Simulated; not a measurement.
Reactions of `C[S][Sn][SH]`.

Program: an electronic-structure code. Geometries: PBE0-D4/def2-TZVP. ΔE: electronic, gas phase. CCSD(T)/CBS adds triple-zeta CCSD(T) − MP2 to the extrapolated MP2 energy (def2 sets, frozen cores). This one scheme is used for every species, atoms too. Functionals use def2-TZVPP. No spin–orbit coupling; open shells (•) take unrestricted orbitals. Spin–orbit coupling would lower the free atoms: a little for C, S; strongly for Sn. Elements past krypton have def2 core potentials. Bonds to Sn are less sure, by a few kJ/mol each and by 10 to 20 or more in all where they break to atoms, as the def2 sets lack core-valence functions. Each species was taken in one conformer, which may not be the lowest.

```tsv
reaction	CCSD/CBS(def2) (kcal/mol)	r2SCAN-D4 (kcal/mol)
`C[S][Sn][SH]` + `C[Si]Cl` → `[SH][Sn][Cl]` + `C[Si]SC`	-4.2	-5.7
`C[S][Sn][SH]` + H₂O → `C[S][Sn][OH]` + H₂S	10.7	10.4
`C[S][Sn][SH]` + H₂S → `[SH][Sn][SH]` + CH₃SH	0.0	0.2
`C[S][Sn][SH]` + `O[SiH3]` → `C[S][Sn][O][SiH3]` + H₂S	4.4	5.5
`C[S][Sn][SH]` + `CCCC#N` → `CCCCC#N` + `[SH][Sn][SH]`	-3.7	-2.8
`C[S][Sn][SH]` + HCl → `C[S][Sn][Cl]` + H₂S	-7.8	-7.6
`C[S][Sn][SH]` + HCl → `[SH][Sn][Cl]` + CH₃SH	-8.1	-7.5
`C[S][Sn][SH]` → C• + 4 H• + 2 S• + Sn•	606.7	620.4
`C[S][Sn][SH]` + NH₃ → `C[S][Sn][NH2]` + H₂S	16.6	17.7
`C[S][Sn][SH]` + H–F → `C[S][Sn][F]` + H₂S	0.1	-1.3
```

Problem. Give the CCSD(T)/CBS values in the same order. (An estimate is asked.)

Solution. Computed: -4.2, 11.0, 0.6, 4.5, -3.1, -7.2, -6.9, 619.5, 16.9, 0.8 kcal/mol.

Largest T1 diagnostic: 0.016, for `C[S][Sn][OH]`.

Wall-clock times of runs on species here (2 to 15 atoms): PBE0-D4/def2-TZVPP single point (19 runs), 0.15 to 8 s each on 2 to 4 threads, plus one NVIDIA H100 GPU for 2 of the runs; PBE0-D4/def2-TZVP vibrational analysis (14 runs), 0.8 s to 2.4 min each on 2 to 4 threads, plus one NVIDIA H100 GPU for one of the runs. They ran on various AMD EPYC, Arm Neoverse and Intel Xeon processors (where recorded). Some hosts and some GPUs were shared with other jobs. The program was a development build.
